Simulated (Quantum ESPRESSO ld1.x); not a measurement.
All-electron atom: Lr66+ in [Kr] 4d1 (the NIST ground configuration).

Calculated with ld1.x of Quantum ESPRESSO 7.5: scalar-relativistic Kohn-Sham, LDA (Slater exchange, Perdew-Wang correlation), spin-polarised, spherical densities, point nucleus; open shells are filled with parallel spins first.

Energy parts (eV):
part                      energy
total                  -918458.6
kinetic                1175150.8
electron-nucleus      -2232498.1
Hartree                 149583.0
exchange-correlation    -10694.3

Orbitals (lengths in bohr, moments of r in powers of bohr; <r^-3> diverges for s and p1/2):
orbital,occ.,eigenvalue (eV),<r^-3>,<r^2>
1s up,1,-158376,-,0.0001857
1s down,1,-158376,-,0.0001857
2s up,1,-34300.9,-,0.002729
2s down,1,-34299.1,-,0.002729
2p up,3,-27944.4,78360,0.002634
2p down,3,-27942.8,78370,0.002634
3s up,1,-11846.2,-,0.01718
3s down,1,-11844.9,-,0.01718
3p up,3,-10106.9,20630,0.01927
3p down,3,-10105.5,20630,0.01926
3d up,5,-8922.45,2042,0.01603
3d down,5,-8920.68,2042,0.01602
4s up,1,-5645.38,-,0.06746
4s down,1,-5640.64,-,0.06746
4p up,3,-5006.78,7299,0.07725
4p down,3,-5002.08,7297,0.07726
4d up,1,-4535.52,721.1,0.07658
4d down,0,-4530.81,721.1,0.07660

The highest occupied level is 4d up at -4535.5 eV. The density falls to 0.001 e/bohr^3 at r = 0.71 bohr. For comparison, the ionisation energy in NIST's Atomic Spectra Database is 4630 eV (theoretical). In exact Kohn-Sham theory the highest level is minus the ionisation energy, but local and semilocal functionals leave it too shallow, through self-interaction and a potential that decays too fast; potentials with the right tail come closer.

Beside tabulated values, note that scalar-relativistic runs lack spin-orbit coupling.

Time and hardware: the run behind this needed 1.5 s of wall time on one thread (processor not recorded).
